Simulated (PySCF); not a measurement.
All values below come from PBE-D3(BJ)/def2-TZVP // PBE-D3(BJ)/def2-SVP (PySCF). Gas-phase values, no solvent. One relaxed conformer stands for a flexible species; it need not be the lowest. 

Reference species: [Cd(NH2)(N(CH3)2)] (neutral, multiplicity 1).

```yaml
coordination_number: 2
HOMO–LUMO gap: 2.82 eV
```

Changed species: [Cd(NH2)(F)] (Y = F; the reference has Y = N(CH3)2).

### Question
Predict the effect on the coordination number and HOMO–LUMO gap.

### Answer
the coordination number stays essentially unchanged; the HOMO–LUMO gap rises by 1.09 eV, to 3.91 eV.
